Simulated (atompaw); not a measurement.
## Pseudopotential generation for francium: PAW (atompaw), PBEsol, scalar-relativistic.

```
Element                 : Fr
Generator               : atompaw 4.2.0.5
Type                    : PAW
Functional              : PBEsol
Relativity              : scalar-relativistic
Frozen core             : [Xe] 4f14 5d10
Valence charge          : 9
Reference configuration : 6s2 6p6 6d0 7s0 7p1
Partial waves           : 6s (bound): rc 2.45 bohr; 7s (bound, empty): rc 3.00 bohr; 6p (bound): rc 3.00 bohr; 7p (bound): rc 3.00 bohr; 6d (bound, empty): rc 3.00 bohr; 6d channel at 0.5 Ry: rc 3.00 bohr
Local potential         : bessel scheme, radius 2.80 bohr
Core correction         : smooth core density matched at 2.40 bohr
Augmentation charge     : sinc compensation charge, radius 2.85 bohr; PAW radius 3.00 bohr; waves and projectors: custom polynom vanderbiltortho
```

All-electron outer shells of the reference configuration (PBEsol, scalar-relativistic, ld1.x):

```json
{"shell": "5p", "level (eV)": "-145.02", "outermost node (bohr)": "0.44", "outermost maximum (bohr)": "0.79"}
{"shell": "5d", "level (eV)": "-59.13", "outermost node (bohr)": "0.47", "outermost maximum (bohr)": "0.90"}
{"shell": "6s", "level (eV)": "-30.05", "outermost node (bohr)": "0.88", "outermost maximum (bohr)": "1.58"}
{"shell": "6p", "level (eV)": "-13.71", "outermost node (bohr)": "1.01", "outermost maximum (bohr)": "1.93"}
{"shell": "7s", "level (eV)": "-2.88", "outermost node (bohr)": "2.11", "outermost maximum (bohr)": "4.41"}
{"shell": "7p", "level (eV)": "-1.26", "outermost node (bohr)": "2.77", "outermost maximum (bohr)": "7.18"}
{"shell": "6d", "level (eV)": "-0.99", "outermost node (bohr)": "1.28", "outermost maximum (bohr)": "3.57"}
```

Problem. Estimate the cutoffs (Ry, on a coarse ladder) from which the occupation-weighted sum of valence levels, in a spherical-Bessel basis at the reference potential, stays within 10 and 1 mRy of its value at 400 Ry.

Solution. 8 Ry and 15 Ry.

Problem. What does a ghost test show?

Solution. No extra level below or beside the all-electron valence levels (s, p, d, f tested).

Problem. Is the overlap operator S = 1 + Σ q|β⟩⟨β| positive definite (Bessel basis up to 400 Ry)?

Solution. Yes: its lowest eigenvalue is 0.50 (s channel).

Cost: the atompaw run behind this needed 9.9 s of wall time on one thread (processor not recorded).
